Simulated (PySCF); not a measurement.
Compound: Ga(OCMe2)Et3, C₉H₂₁GaO.
Bonds: Ga1–O2, Ga1–C12, Ga1–C19, Ga1–C26, O2–C3, C3–C4, C3–C5, C12–C13, C19–C20, C26–C27. Hydrogens: H6, H7, H8 on C4; H9, H10, H11 on C5; H14, H15 on C12; H16, H17, H18 on C13; H21, H22 on C19; H23, H24, H25 on C20; H28, H29 on C26; H30, H31, H32 on C27.

Theory: PBE0-D3(BJ)/def2-SVP geometry optimisation, gas phase in PySCF.

Question: How far are the bound atoms from Ga1?

Answer: 4 atoms: C19 1.992 Å, C12 2.003 Å, C26 2.005 Å, O2 2.176 Å. The nearest atom not counted as bound is H29, at 2.53 Å.

Question: List the angles at Ga1.

Answer: 
```json
{"angle": "C12–Ga1–C26", "degrees": "119.8", "distance of the outer atoms (Å)": "3.47"}
{"angle": "C19–Ga1–C26", "degrees": "117.8", "distance of the outer atoms (Å)": "3.42"}
{"angle": "C12–Ga1–C19", "degrees": "116.9", "distance of the outer atoms (Å)": "3.40"}
{"angle": "O2–Ga1–C26", "degrees": "100.1", "distance of the outer atoms (Å)": "3.21"}
{"angle": "O2–Ga1–C12", "degrees": "97.8", "distance of the outer atoms (Å)": "3.15"}
{"angle": "O2–Ga1–C19", "degrees": "95.6", "distance of the outer atoms (Å)": "3.09"}
```

Question: Describe the arrangement about Ga1 in numbers.

Answer: Angles from 95.6° to 119.8°; τ4 = (360° − α − β)/141° = 0.87 with α and β the two widest (0 for a square, 1 for a tetrahedron). The Ga–C distances aren't all alike: 1.992 to 2.005 Å.

Question: What are the other bond lengths?

Answer: O2–C3 1.222 Å; C3–C4, C3–C5 1.496 Å; C12–C13, C19–C20, C26–C27 1.526 Å. (A selection.)

Question: Give some angles away from the centre.

Answer: Ga1–O2–C3 131.5°, O2–C3–C4 119.8°, O2–C3–C5 121.8°, C4–C3–C5 118.4°, Ga1–C12–C13 112.5°, Ga1–C19–C20 113.7°, Ga1–C26–C27 115.4°.

Question: What are the rotational constants (commonest isotopes, rigid rotor)?

Answer: A = 884.7, B = 573.0, C = 544.9 MHz: an asymmetric top.

Point group: C1 (no symmetry element, even within 0.4 Å). Charge 0, singlet. Whether it is a minimum is left open (no frequencies).

One conformer stands for the species.

Timing: the PBE0-D3(BJ)/def2-SVP geometry optimisation behind this (32 atoms in its input) took 4.1 min on 2 threads of AMD EPYC 9R45, with a peak memory of 2.3 GiB. The host was shared with other jobs, which can slow a run.
